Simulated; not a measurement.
K I, 19 electrons, occupied as [Ar] 4s1 (the NIST ground configuration). Method: scalar-relativistic Kohn-Sham, PBE, spin-polarised, spherical densities, finite nucleus; open shells are filled with parallel spins first; Fermi nuclear charge, rms radius 3.4349 fm; computed with a radial shooting solver on a logarithmic mesh with Libxc functionals.

Normalised radial functions P(r) = r R(r), r in bohr:

r	3p up	4s up
0.003515	0.0009	0.0124
0.004688	0.0015	0.0161
0.006253	0.0027	0.0207
0.00834	0.0046	0.0264
0.01112	0.0079	0.0332
0.01484	0.0135	0.0410
0.01979	0.0228	0.0492
0.0266	0.0385	0.0569
0.03548	0.0627	0.0618
0.04733	0.0996	0.0612
0.06312	0.1528	0.0515
0.08419	0.2236	0.0290
0.1123	0.3074	-0.0074
0.1498	0.3878	-0.0534
0.1998	0.4327	-0.0957
0.2664	0.3960	-0.1124
0.3553	0.2349	-0.0814
0.4739	-0.0580	0.0030
0.6321	-0.4247	0.1129
0.8431	-0.7457	0.1895
1.124	-0.8882	0.1704
1.5	-0.7986	0.0369
2	-0.5552	-0.1647
2.689	-0.2903	-0.3601
3.587	-0.1142	-0.4727
4.784	-0.0318	-0.4735
6.381	-0.0054	-0.3462
8.511	-0.0005	-0.1843
11.35	0.0000	-0.0674
15.14	0.0000	-0.0147
20.19	0.0000	-0.0017

3p up: eigenvalue -18.784 eV, 1 radial node at r = 0.451 bohr, <r> = 1.44 bohr, 90 % of the charge inside 2.25 bohr. 4s up: eigenvalue -2.543 eV, 3 radial nodes at r = 0.107, 0.470, 1.59 bohr, <r> = 4.93 bohr, 90 % of the charge inside 7.44 bohr.

Run time: the run behind this took 0.29 s of wall time on one thread (processor not recorded).
